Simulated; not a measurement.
System: sum formula SiHS (charge +1, singlet). It need not be the lowest isomer of its formula. SMILES: [Si]=[SH+]

Atoms: Si1, S2, H3. Bonds: Si1-S2, S2-H3.

Optimised bond lengths (Å) and angles (degrees) at several levels: HF/def2-TZVP with the program; PBE/def2-TZVP with the program; r2SCAN/def2-TZVP with the program.

| coordinate | HF/def2-TZVP | PBE/def2-TZVP | r2SCAN/def2-TZVP |
|---|---|---|---|
| Si1-S2 | 2.045 | (withheld) | 2.057 |
| S2-H3 | 1.345 | (withheld) | 1.365 |
| Si1-S2-H3 | 90.9 | (withheld) | 86.4 |

### Question
Fill in the missing entries.

### Answer

- Si1-S2, PBE/def2-TZVP: 2.073
- S2-H3, PBE/def2-TZVP: 1.375
- Si1-S2-H3, PBE/def2-TZVP: 86.2
